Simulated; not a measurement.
The same redistribution along the group Ti, Zr, Hf.

Isolated molecules relaxed with PBE0-D4/def2-TZVP; ΔE leaves out vibrations. CCSD(T)/CBS is the MP2 limit (def2-TZVPP, def2-QZVPP) plus CCSD(T) − MP2 in def2-TZVPP, frozen cores. DFT in def2-TZVPP. Elements past krypton have def2 core potentials. For Hf, Ti, W, Zr outer-core shells are correlated without core-valence functions, which leaves a few kJ/mol of doubt a bond. Scalar relativity is left out up to krypton. One conformer a species, not always the lowest.

```json
{"reaction": "`C[N](C)[Ti]([F])([N](C)C)[N](C)C` + `C[O][W]([OH])([OH])([O]C)([O]C)[O]C` → `C[N](C)[Ti]([OH])([N](C)C)[N](C)C` + `C[O][W]([OH])([F])([O]C)([O]C)[O]C`", "MP2/CBS(def2) (kcal/mol)": "1.4", "LDA (SPW92) (kcal/mol)": "2.3", "B2PLYP (kcal/mol)": "1.4"}
{"reaction": "`C[N](C)[Zr]([F])([N](C)C)[N](C)C` + `C[O][W]([OH])([OH])([O]C)([O]C)[O]C` → `C[N](C)[Zr]([OH])([N](C)C)[N](C)C` + `C[O][W]([OH])([F])([O]C)([O]C)[O]C`", "MP2/CBS(def2) (kcal/mol)": "1.0", "LDA (SPW92) (kcal/mol)": "1.9", "B2PLYP (kcal/mol)": "0.9"}
{"reaction": "`C[N](C)[Hf]([F])([N](C)C)[N](C)C` + `C[O][W]([OH])([OH])([O]C)([O]C)[O]C` → `C[N](C)[Hf]([OH])([N](C)C)[N](C)C` + `C[O][W]([OH])([F])([O]C)([O]C)[O]C`", "MP2/CBS(def2) (kcal/mol)": "0.8", "LDA (SPW92) (kcal/mol)": "1.5", "B2PLYP (kcal/mol)": "0.7"}
```

Give the CCSD(T)/CBS values in the same order. (An estimate is asked.)

Computed: 1.0, 0.8, 0.7 kcal/mol.

Largest T1 diagnostic: 0.022, for `C[N](C)[Ti]([OH])([N](C)C)[N](C)C`.

Wall times of runs on species here (24 to 30 atoms): PBE0-D4/def2-TZVPP single point (8 runs), 2.3 to 6 s each; MP2/def2-QZVPP single point (8 runs), 6.5 to 51 s each; PBE0-D4/def2-TZVP relaxation (8 runs), 16 s to 5.6 min each; CCSD(T)/def2-TZVPP single point (8 runs), 82 s to 12 min each. They ran on one NVIDIA H100 GPU, with 4 to 11 threads of AMD EPYC 7R13 (where recorded). Some hosts and some GPUs were shared, and the program was a development build.
